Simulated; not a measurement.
System: B₂H₃ (charge -1, singlet). 
Structure (B3LYP-D3(BJ)/def2-TZVP minimum search):
```
B
H 1 1.2141
H 1 1.2141 2 116.07
B 1 1.5222 2 121.97 3 -180.00
H 4 1.1910 3 154.56 1 -180.00
```
Charge -1, spin multiplicity 1.

Basis-set convergence of Hartree-Fock and CCSD correlation energies (hartree) with the program. Frozen core in correlated methods unless marked; unrestricted references for open shells; no spin-orbit coupling. No relativistic terms. This anion needs diffuse functions, which these sets lack.

| basis | functions | E(HF) | E(corr, CCSD) |
|---|---|---|---|
| cc-pVDZ | 43 | -51.00327 | -0.21905 |
| cc-pVTZ | 102 | -51.02356 | -0.25639 |
| cc-pVQZ | 200 | ___ | ___ |

Task: Some entries are withheld; supply them.

Result: 
- cc-pVQZ, E(HF): -51.02913
- cc-pVQZ, E(corr, CCSD): -0.26668
